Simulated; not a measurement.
Molecular dynamics of ClH₃Sn

The input (input.yaml):

```yaml
crystal:
  periodic: [false, false, false]
  atoms:
    - { symbol: Sn, position_ang: [0.23904, 0.0, -0.465232] }
    - { symbol: Cl, position_ang: [1.352206, 0.0, 2.042078] }
    - { symbol: H, position_ang: [1.82478, 0.0, 0.426638] }
    - { symbol: H, position_ang: [-0.811713, 1.355349, -0.367542] }
    - { symbol: H, position_ang: [-0.811713, -1.355349, -0.367542] }
basis:
  gaussian: { orbitals: def2-mTZVP }
hamiltonian:
  xc: { name: BHLYP }
  dispersion: d4
md:
  timestep: 0.5
  n_steps: 200
  ensemble: nve
  temperature: 300.0
  initial_velocities: maxwell_boltzmann
  seed: 2541
```

Launched with:

```bash
$ dft run input.yaml --threads 1 --pin off --max-ram 2048MiB --backend cpu --events-out ev --progress --plain --runs-dir out
```

It starts at the highest image of a converged band, a first-order saddle point between two minima.

Output, in part (step lines, the closing report, with atoms numbered from 0):

```
md step     0: t =     0.00 fs  T =   300.0 K  F+E_penalty+E_count = -18399.43250451 eV  E_kin = 0.116334 eV  conserved = -18399.31617051 eV  (27 SCF iters)
md step     1: t =     0.50 fs  T =   298.3 K  F+E_penalty+E_count = -18399.43183969 eV  E_kin = 0.115681 eV  conserved = -18399.31615891 eV  (33 SCF iters)
md step     2: t =     1.00 fs  T =   293.5 K  F+E_penalty+E_count = -18399.42994587 eV  E_kin = 0.113815 eV  conserved = -18399.31613038 eV  (33 SCF iters)
md step     3: t =     1.50 fs  T =   286.7 K  F+E_penalty+E_count = -18399.42726648 eV  E_kin = 0.111180 eV  conserved = -18399.31608697 eV  (33 SCF iters)
md step     4: t =     2.00 fs  T =   279.7 K  F+E_penalty+E_count = -18399.42447946 eV  E_kin = 0.108447 eV  conserved = -18399.31603275 eV  (33 SCF iters)
md step     5: t =     2.50 fs  T =   274.5 K  F+E_penalty+E_count = -18399.42243241 eV  E_kin = 0.106459 eV  conserved = -18399.31597363 eV  (33 SCF iters)
md step     6: t =     3.00 fs  T =   273.7 K  F+E_penalty+E_count = -18399.42205049 eV  E_kin = 0.106134 eV  conserved = -18399.31591640 eV  (33 SCF iters)
md step     7: t =     3.50 fs  T =   279.4 K  F+E_penalty+E_count = -18399.42423181 eV  E_kin = 0.108365 eV  conserved = -18399.31586723 eV  (32 SCF iters)
[... lines left out ...]
Total energy: -18399.86025275 eV, -676.1823924153 hartree
Atom 0 at     0.111992    -0.004828    -0.738556 Å, force     0.282233    -0.430215    -0.190802 eV/Å
Atom 1 at     1.734288     0.016256     2.832970 Å, force     2.569666    -0.355955     1.402692 eV/Å
Atom 2 at     2.975421    -0.152030     3.501654 Å, force    -2.621123     0.361421    -1.476038 eV/Å
Atom 3 at    -0.617692     1.261158     0.157937 Å, force    -0.229601     0.650866     0.266092 eV/Å
Atom 4 at    -0.631551    -1.112216     0.406098 Å, force    -0.001174    -0.226117    -0.001944 eV/Å
Dipole moment:     0.393733    -0.031758     0.075432 e Å
```

The steps, from the saved trajectory:

| time (fs) | T (K) | potential energy less start (eV) | conserved less start (meV/atom) |
| --- | --- | --- | --- |
| 0.0 | 300 | 0.000 | 0.00 |
| 3.0 | 274 | 0.010 | 0.05 |
| 6.0 | 459 | -0.061 | 0.07 |
| 9.0 | 944 | -0.250 | -0.15 |
| 12.0 | 714 | -0.159 | 0.25 |
| 15.0 | 1473 | -0.457 | -0.49 |
| 18.0 | 1182 | -0.341 | 0.11 |
| 21.0 | 1754 | -0.565 | -0.21 |
| 24.0 | 1677 | -0.533 | 0.27 |
| 27.0 | 2128 | -0.712 | -0.58 |
| 30.0 | 1376 | -0.417 | 0.18 |
| 33.0 | 1953 | -0.643 | -0.32 |
| 36.0 | 1677 | -0.532 | 0.41 |
| 39.0 | 2085 | -0.695 | -0.50 |
| 42.0 | 1318 | -0.394 | 0.22 |
| 45.0 | 1900 | -0.623 | -0.51 |
| 48.0 | 1286 | -0.380 | 0.45 |
| 51.0 | 1611 | -0.510 | -0.31 |
| 54.0 | 1109 | -0.313 | 0.19 |
| 57.0 | 1723 | -0.555 | -0.67 |
| 60.0 | 1171 | -0.337 | 0.13 |
| 63.0 | 1332 | -0.401 | -0.13 |
| 66.0 | 1073 | -0.299 | 0.11 |
| 69.0 | 1437 | -0.444 | -0.57 |
| 72.0 | 1346 | -0.407 | -0.32 |
| 75.0 | 1367 | -0.414 | 0.01 |
| 78.0 | 1437 | -0.441 | -0.01 |
| 81.0 | 1496 | -0.465 | -0.24 |
| 84.0 | 1788 | -0.580 | -0.64 |
| 87.0 | 1327 | -0.397 | 0.15 |
| 90.0 | 1673 | -0.533 | -0.17 |
| 93.0 | 1477 | -0.455 | 0.25 |
| 96.0 | 2034 | -0.676 | -0.64 |
| 99.0 | 1361 | -0.410 | 0.22 |

The run went to its last step. The conserved energy stayed within 0.67 meV per atom of its start (net change 0.18 meV per atom), so the integration is sound. The kinetic energy rose, since the run started high on the potential surface and went downhill. It ends in pieces (ClH + H2Sn), so much of that is their flight and rotation, not heat. A run of 0.1 ps of so small a system gives no equilibrium averages. The orbitals stay closed-shell, which can raise the energy where a bond breaks towards radicals; this wasn't checked here.

Between its relaxed ends the band would form Cl2–H3 and break Sn1–Cl2, Sn1–H3. These pairs go: Cl2–H3 1.68 → 1.42 Å, Sn1–Cl2 2.74 → 3.92 Å, Sn1–H3 1.82 → 5.12 Å. In the last frame they stand as after the step (other bonds may differ from the relaxed reactants and products). It ends as ClH + H2Sn. Pairs count as bonded within 1.25 times the sum of covalent radii (0.12 Å more for H–H).

Last frame:

```xyz
5
Properties=species:S:1:pos:R:3
Sn 0.112 -0.005 -0.739
Cl 1.734 0.016 2.833
H 2.975 -0.152 3.502
H -0.618 1.261 0.158
H -0.632 -1.112 0.406
```

Time of the run: 5.5 min on 1 thread of Intel(R) Xeon(R) Platinum 8559C (Emerald Rapids), with other jobs on the host, peak memory 0.15 GiB.
